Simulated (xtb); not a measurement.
xtb input (GFN1-xTB):

```bash
xtb mol.xyz --gfn 1 --opt tight --chrg 0 --uhf 0
```
mol.xyz:
```
12

C      1.36890104    -0.78767273    -0.20575247
C      0.31369595     0.26742299    -0.01218699
F      0.66521317     1.41081538    -0.70185638
F      0.26941409     0.62706014     1.31379288
C     -1.08860179    -0.09777161    -0.47035107
O     -1.45156951    -1.32835526     0.12982546
H      1.09225876    -1.68395711     0.34523785
H      2.32178891    -0.40857192     0.16091230
H      1.45970645    -1.03200985    -1.26360670
H     -1.75163970     0.71994439    -0.17354091
H     -1.07936769    -0.16804281    -1.56360020
H     -2.40580724    -1.43327202     0.07830890
```

End of the output:

```
   6 C    8 O           1     1.4096659     1.4096659     1.4096659
   6 C    9 F           2     1.3599157     1.3611531     1.3586783

optimized geometry written to: xtbopt.xyz

           -------------------------------------------------
          | TOTAL ENERGY              -24.578474745011 Eh   |
          | GRADIENT NORM               0.000598045334 Eh/α |
          | HOMO-LUMO GAP               9.167534198861 eV   |
           -------------------------------------------------

------------------------------------------------------------------------
------------------------------------------------------------------------
 total:
 SCF:
 ANC optimizer:
```
